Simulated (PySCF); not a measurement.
CH$_{5}$AlCl$_{2}$S (SMILES S.[CH3][Al]([Cl])[Cl]), singlet, at the geometry of the source list; CASSCF(10,9)/STO-3G in PySCF.

The PySCF input:
```python
from pyscf import gto, scf, mcscf
import numpy

mol = gto.Mole()
mol.atom = '''
    Al    0.984800   -0.198500    0.052700
    Cl    2.123600   -1.249300   -1.278800
    Cl    1.237000   -0.645600    2.046900
    C     0.079100    1.508400   -0.425200
    H    -0.653200    1.814300    0.324800
    H    -0.442000    1.451400   -1.383800
    H     0.777100    2.340500   -0.516700
    S    -1.319000   -1.632000   -0.217800
    H    -0.879200   -2.507000    0.682200
    H    -1.908100   -0.882200    0.715600
'''
mol.basis = 'sto-3g'
mol.charge = 0
mol.spin = 0
mol.verbose = 4
mol.build()

mf = scf.RHF(mol)
mf.kernel()
mc = mcscf.CASSCF(mf, 9, 10)
mc.fix_spin_(ss=0.0)
mc.kernel()
occ = numpy.linalg.eigvalsh(mc.fcisolver.make_rdm1(mc.ci, mc.ncas, mc.nelecas))[::-1]
ss = mc.fcisolver.spin_square(mc.ci, mc.ncas, mc.nelecas)[0]
print('natural occupations', occ.round(4), ' <S^2>', round(ss, 4))
```

**Question.** Write the output that PySCF gives for this input, abridged.

**Answer.** 
```
PySCF version 2.14.0

[INPUT] verbose = 4
[INPUT] num. atoms = 10
[INPUT] num. electrons = 74
[INPUT] charge = 0
[INPUT] spin (= nelec alpha-beta = 2S) = 0
[INPUT] symmetry False subgroup None
[INPUT] Mole.unit = angstrom
[INPUT] Symbol           X                Y                Z      unit          X                Y                Z       unit  Magmom
[...]
nuclear repulsion = 412.428328613646
number of shells = 28
number of NR pGTOs = 138
number of NR cGTOs = 46
basis = sto-3g
ecp = {}

******** <class 'pyscf.scf.hf.RHF'> ********
method = RHF
initial guess = minao
damping factor = 0
level_shift factor = 0
DIIS = <class 'pyscf.scf.diis.CDIIS'>
diis_start_cycle = 1
diis_space = 8
diis_damp = 0
SCF conv_tol = 1e-09
SCF conv_tol_grad = None
SCF max_cycles = 50
direct_scf = True
direct_scf_tol = 1e-13
Set gradient conv threshold to 3.16228e-05
Initial guess from minao.
init E= -1580.98464389141
[...]
cycle= 1 E= -1581.81916614853  delta_E= -0.835  |g|= 0.324  |ddm|= 3.44
[...]
cycle= 2 E= -1581.87382963831  delta_E= -0.0547  |g|= 0.064  |ddm|= 0.733
[...]
cycle= 3 E= -1581.87648419352  delta_E= -0.00265  |g|= 0.0187  |ddm|= 0.159
[...]
cycle= 4 E= -1581.87672522487  delta_E= -0.000241  |g|= 0.00248  |ddm|= 0.0576
[...]
cycle= 5 E= -1581.87672917898  delta_E= -3.95e-06  |g|= 0.000607  |ddm|= 0.00666
[...]
cycle= 6 E= -1581.87672941854  delta_E= -2.4e-07  |g|= 0.000104  |ddm|= 0.00159
[...]
cycle= 7 E= -1581.87672942818  delta_E= -9.64e-09  |g|= 1.38e-05  |ddm|= 0.000371
[...]
cycle= 8 E= -1581.87672942835  delta_E= -1.66e-10  |g|= 1.93e-06  |ddm|= 4.82e-05
[...]
Extra cycle  E= -1581.87672942835  delta_E= 6.82e-13  |g|= 6.15e-07  |ddm|= 4.59e-06
converged SCF energy = -1581.87672942835

******** <class 'pyscf.mcscf.mc1step.CASSCF'> ********
CAS (5e+5e, 9o), ncore = 32, nvir = 5
max_cycle_macro = 50
max_cycle_micro = 4
conv_tol = 1e-07
conv_tol_grad = None
orbital rotation max_stepsize = 0.02
orbital rotation threshold for CI restart = 0.01
augmented hessian ah_max_cycle = 30
augmented hessian ah_conv_tol = 1e-12
augmented hessian ah_linear dependence = 1e-14
augmented hessian ah_level shift = 1e-08
augmented hessian ah_start_tol = 2.5
augmented hessian ah_start_cycle = 3
augmented hessian ah_grad_trust_region = 3
kf_trust_region = 3
kf_interval = 4
ci_response_space = 4
ci_grad_trust_region = 3
with_dep4 0
natorb = False
canonicalization = True
sorting_mo_energy = False
ao2mo_level = 2
internal_rotation = False
******** <class 'pyscf.fci.addons.SpinPenaltyFCISolver'> ********
max. cycles = 50
conv_tol = 1e-08
davidson only = True
linear dependence = 1e-12
level shift = 0.001
max iter space = 12
nroots = 1
pspace_size = 400
spin = None
CASCI E = -1581.88025577084  S^2 = 0.0000000
Set conv_tol_grad to 0.000316228
macro iter   1 ( 21 JK    4 micro), CASSCF E = -1581.88487001676  dE = -4.61424592e-03  S^2 = 0.0000000
               |grad[o]|=0.00536  |grad[c]|=0.0205  |ddm|=0.035  |maxRot[o]|=0.248
macro iter   2 ( 21 JK    4 micro), CASSCF E = -1581.89166454817  dE = -6.79453142e-03  S^2 = 0.0000000
               |grad[o]|=0.0106  |grad[c]|=0.0277  |ddm|=0.0139  |maxRot[o]|=0.284
macro iter   3 ( 21 JK    4 micro), CASSCF E = -1581.89310252764  dE = -1.43797947e-03  S^2 = 0.0000000
               |grad[o]|=0.00816  |grad[c]|=0.0232  |ddm|=0.0143  |maxRot[o]|=0.136
macro iter   4 ( 21 JK    4 micro), CASSCF E = -1581.89837967943  dE = -5.27715179e-03  S^2 = 0.0000000
               |grad[o]|=0.0057  |grad[c]|=0.031  |ddm|=0.0221  |maxRot[o]|=0.301
macro iter   5 ( 21 JK    4 micro), CASSCF E = -1581.90697084936  dE = -8.59116993e-03  S^2 = 0.0000000
               |grad[o]|=0.0122  |grad[c]|=0.0224  |ddm|=0.0332  |maxRot[o]|=0.248
macro iter   6 ( 21 JK    4 micro), CASSCF E = -1581.91292244784  dE = -5.95159848e-03  S^2 = 0.0000000
               |grad[o]|=0.0133  |grad[c]|=0.027  |ddm|=0.0173  |maxRot[o]|=0.301
macro iter   7 ( 21 JK    4 micro), CASSCF E = -1581.92268340823  dE = -9.76096039e-03  S^2 = 0.0000000
[...]
               |grad[o]|=0.00401  |grad[c]|=0.00583  |ddm|=0.00529  |maxRot[o]|=0.0693
macro iter  15 (  7 JK    2 micro), CASSCF E = -1581.93528623493  dE = -5.76261292e-04  S^2 = 0.0000000
               |grad[o]|=0.00409  |grad[c]|=0.00733  |ddm|=0.00572  |maxRot[o]|=0.0697
macro iter  16 (  7 JK    2 micro), CASSCF E = -1581.93590230409  dE = -6.16069165e-04  S^2 = 0.0000000
               |grad[o]|=0.0044  |grad[c]|=0.00845  |ddm|=0.00549  |maxRot[o]|=0.0698
macro iter  17 (  7 JK    2 micro), CASSCF E = -1581.93642451804  dE = -5.22213941e-04  S^2 = 0.0000000
               |grad[o]|=0.0043  |grad[c]|=0.00941  |ddm|=0.0044  |maxRot[o]|=0.0698
macro iter  18 (  7 JK    2 micro), CASSCF E = -1581.93670136041  dE = -2.76842370e-04  S^2 = 0.0000000
               |grad[o]|=0.00312  |grad[c]|=0.00951  |ddm|=0.00246  |maxRot[o]|=0.0698
macro iter  19 ( 20 JK    4 micro), CASSCF E = -1581.93635094068  dE =  3.50419728e-04  S^2 = 0.0000000
               |grad[o]|=0.000972  |grad[c]|=0.0056  |ddm|=0.00121  |maxRot[o]|=0.121
macro iter  20 ( 21 JK    4 micro), CASSCF E = -1581.93642973339  dE = -7.87927097e-05  S^2 = 0.0000000
               |grad[o]|=0.00221  |grad[c]|=0.00162  |ddm|=0.000582  |maxRot[o]|=0.0127
macro iter  21 ( 17 JK    4 micro), CASSCF E = -1581.93656595033  dE = -1.36216939e-04  S^2 = 0.0000000
               |grad[o]|=0.00136  |grad[c]|=0.00281  |ddm|=0.00123  |maxRot[o]|=0.0383
macro iter  22 (  7 JK    2 micro), CASSCF E = -1581.93667870397  dE = -1.12753644e-04  S^2 = 0.0000000
               |grad[o]|=0.000889  |grad[c]|=0.00117  |ddm|=0.00155  |maxRot[o]|=0.0517
macro iter  23 (  6 JK    2 micro), CASSCF E = -1581.93672585427  dE = -4.71503004e-05  S^2 = 0.0000000
               |grad[o]|=0.000497  |grad[c]|=0.00156  |ddm|=0.000832  |maxRot[o]|=0.043
macro iter  24 ( 21 JK    4 micro), CASSCF E = -1581.93668964090  dE =  3.62133717e-05  S^2 = 0.0000000
               |grad[o]|=0.000174  |grad[c]|=0.00046  |ddm|=0.000133  |maxRot[o]|=0.0406
macro iter  25 ( 21 JK    4 micro), CASSCF E = -1581.93668997118  dE = -3.30286412e-07  S^2 = 0.0000000
               |grad[o]|=0.000429  |grad[c]|=0.00114  |ddm|=0.000286  |maxRot[o]|=0.00139
macro iter  26 (  7 JK    2 micro), CASSCF E = -1581.93672527062  dE = -3.52994318e-05  S^2 = 0.0000000
               |grad[o]|=0.000404  |grad[c]|=0.000921  |ddm|=0.000763  |maxRot[o]|=0.0369
macro iter  27 ( 13 JK    4 micro), CASSCF E = -1581.93667730068  dE =  4.79699386e-05  S^2 = 0.0000000
               |grad[o]|=0.00016  |grad[c]|=0.00246  |ddm|=0.000891  |maxRot[o]|=0.0468
macro iter  28 ( 11 JK    2 micro), CASSCF E = -1581.93668053502  dE = -3.23434483e-06  S^2 = 0.0000000
               |grad[o]|=0.000491  |grad[c]|=0.00072  |ddm|=3.79e-05  |maxRot[o]|=0.00225
macro iter  29 (  7 JK    2 micro), CASSCF E = -1581.93671645323  dE = -3.59182093e-05  S^2 = 0.0000000
               |grad[o]|=0.000445  |grad[c]|=0.000639  |ddm|=0.000511  |maxRot[o]|=0.0327
macro iter  30 (  7 JK    2 micro), CASSCF E = -1581.93673139473  dE = -1.49414984e-05  S^2 = 0.0000000
               |grad[o]|=0.000279  |grad[c]|=0.000786  |ddm|=0.000392  |maxRot[o]|=0.0312
macro iter  31 (  7 JK    1 micro), CASSCF E = -1581.93673195109  dE = -5.56362920e-07  S^2 = 0.0000000
               |grad[o]|=7.92e-05  |grad[c]|=0.000403  |ddm|=3.33e-05  |maxRot[o]|=0.00588
macro iter  32 (  1 JK    1 micro), CASSCF E = -1581.93673195117  dE = -7.32143235e-11  S^2 = 0.0000000
               |grad[o]|=2.57e-05  |grad[c]|=1.37e-05  |ddm|=    0  |maxRot[o]|=    0
1-step CASSCF converged in  32 macro (424 JK  94 micro) steps
CASSCF canonicalization
Density matrix diagonal elements [1.98960727 1.97572957 1.97328506 1.98770217 1.98120195 0.01507804
 0.01523747 0.0350256  0.02713288]
CASSCF energy = -1581.93673195117
CASCI E = -1581.93673195117  E(CI) = -20.7109778416318  S^2 = 0.0000000
natural occupations [1.9973 1.9945 1.976  1.9725 1.9678 0.0351 0.0282 0.0242 0.0043]  <S^2> 0.0
```
